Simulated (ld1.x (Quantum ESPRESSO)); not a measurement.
**thulium: PAW pseudisation with LDA (PZ), scalar-relativistic reference atom.**

```json
{
 "Element": "thulium",
 "Generator": "ld1.x (Quantum ESPRESSO) 7.5",
 "Type": "PAW",
 "Functional": "LDA (PZ)",
 "Relativity": "scalar-relativistic",
 "Frozen core": "[Kr] 4d10 5s2",
 "Valence charge": "21",
 "Reference configuration": "4f13 5p6 5d0 6s1 6p0 (charge +1)",
 "Partial waves": "6s (bound): rcut 2.60, rcutus 3.25 bohr; 6s channel at 0.8 Ry: rcut 2.60, rcutus 3.25 bohr; 5p (bound): rcut 1.90, rcutus 2.25 bohr; 6p (bound, empty): rcut 1.90, rcutus 2.25 bohr; 5d (bound, empty): rcut 2.40, rcutus 3.05 bohr; 5d channel at 0.1 Ry: rcut 2.40, rcutus 3.05 bohr; 4f (bound): rcut 1.05, rcutus 1.15 bohr; 4f channel at 0.05 Ry: rcut 1.05, rcutus 1.15 bohr",
 "Local potential": "all-electron potential smoothed inside 1.00 bohr (lloc = -1)",
 "Core correction": "a·sin(br)/r model core, default radius (core density twice the valence density)",
 "Augmentation charge": "BG, radius 1.00 bohr"
}
```

Calculated quality:

```
Configuration tests                       : test run stopped at test 1 of 9 (negative rho)
Lowest eigenvalue of the overlap operator : -0.68 (s channel); it is negative, so in a basis up to 400 Ry S is not positive definite and the file is unfit for use
```

The ghost test of this file was not conclusive. Its overlap operator is not positive definite in a basis up to 400 Ry (lowest eigenvalue s -0.68, p -0.41), so the file is unfit for use: the generalised eigenproblem breaks down once the basis is large enough, and its test numbers describe a broken file.

Generation and tests took about 1.8 s on one core of a shared server CPU.
